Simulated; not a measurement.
Q: These are the eigenvalues of the occupied orbitals of an atom or ion with whole-number occupations (eV). Calculated with a radial shooting solver on a logarithmic mesh with Libxc functionals: Dirac Kohn-Sham, LDA (Slater exchange, Perdew-Wang correlation), spin-unpolarised, spherical densities, point nucleus.

orbital  eigenvalue
1s1/2     -131949.8
2s1/2     -25179.61
2p1/2     -24316.87
2p3/2     -19319.65
3s1/2     -6488.478
3p1/2     -6097.378
3p3/2     -4929.925
3d3/2     -4325.534
3d5/2     -4096.320
4s1/2     -1728.885
4p1/2     -1550.355
4p3/2     -1237.587
4d3/2     -958.0918
4d5/2     -901.7578
4f5/2     -533.2829
4f7/2     -517.9500
5s1/2     -420.6192
5p1/2     -348.4550
5p3/2     -269.0980
5d3/2     -164.1091
5d5/2     -152.2517
6s1/2      -87.7894
6p1/2      -65.7771
6p3/2      -51.9476
5f5/2      -38.6836
5f7/2      -37.0150
7s1/2      -25.8848

Which element is it, and in what charge state? The configuration may be excited. Open shells, if any, fill j = l - 1/2 first.

A: Z = 97, berkelium, charge +3: Bk3+ in [Rn] 5f7 7s1. The list shows which subshells hold electrons but not how many an open one holds; the 1s level, -4849.1 hartree, gives Z - s = 98.5 by -(Z - s)^2/2, which with screening and relativity narrows Z to a few neighbours, and the depths of the outer levels then fix element, charge and occupations together.

Cost: the run behind this needed 0.24 s of wall time on one thread (processor not recorded).
